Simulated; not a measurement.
Reactions of GaH5Sn (`[GaH2][SnH3]`).

Isolated molecules relaxed with PBE0-D4/def2-TZVP; ΔE leaves out vibrations. CCSD(T)/CBS is the MP2 limit (def2-TZVPP, def2-QZVPP) plus CCSD(T) − MP2 in def2-TZVPP, frozen cores. This one scheme is used for every species, atoms too. No spin–orbit coupling; open shells (•) take unrestricted orbitals. Spin–orbit coupling would lower the free atoms: clearly for Ga; strongly for Sn. Elements past krypton have def2 core potentials. For Ga, Sn outer-core shells are correlated without core-valence functions, so the limit isn't a true one: a few kJ/mol of doubt a bond, and 10 to 20 or more in all where bonds break to atoms. Scalar relativity is left out up to krypton. One conformer a species, not always the lowest.

```tsv
reaction	CCSD(T)/CBS(def2) (eV)
`[GaH2][SnH3]` + `BN` → `B[NH][GaH2]` + `[SnH4]`	?
`[GaH2][SnH3]` + `CC1=NC1` → `CC1=N[CH]1[SnH3]` + `[GaH3]`	0.86
`[GaH2][SnH3]` → Ga• + 5 H• + Sn•	15.78
`[GaH2][SnH3]` + `[CH3][AlH][SiH3]` → `[CH3][AlH][SnH3]` + `[SiH3][GaH2]`	-0.03
`[GaH2][SnH3]` + `C[SiH2]N` → `C[SiH2][NH][SnH3]` + `[GaH3]`	0.52
```

Question: Fill in the missing values. (An estimate is asked.)

Answer: Computed: `[GaH2][SnH3]` + `BN` → `B[NH][GaH2]` + `[SnH4]`: +0.13 eV.

Largest T1 diagnostic: 0.014, for `[GaH2][SnH3]`.

Wall-clock times of runs on species here (4 to 13 atoms): PBE0-D4/def2-TZVPP single point (12 runs), 0.6 to 3.9 s each; PBE0-D4/def2-TZVP vibrational analysis (11 runs), 9 s to 2.6 min each. They ran on 2 to 4 threads of various AMD EPYC, Arm Neoverse and Intel Xeon processors (where recorded). Some hosts were shared, and the program was a development build.
